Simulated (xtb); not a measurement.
xtb input:

```bash
xtb mol.xyz --gfn 2 --ohess tight --chrg -1 --uhf 0
```
mol.xyz:
```
10

C     -1.29885457     0.34158760    -0.19311761
C      0.04226926    -0.19944097     0.13895205
O      1.00857263     0.57180483    -0.46899943
C      2.28609509     0.17454544    -0.23698139
O      2.65989399    -0.78173453     0.47627977
H     -1.44353041     0.34135548    -1.24773043
H     -2.14857008    -0.20624855     0.28091808
H     -1.43559504     1.37184932     0.15661458
H      0.19228887    -0.19357962     1.27415721
H      0.06930458    -1.23503933    -0.17675782
```

Q: What final total energy does it print?

A: -17.22892 Eh (GFN2-xTB).
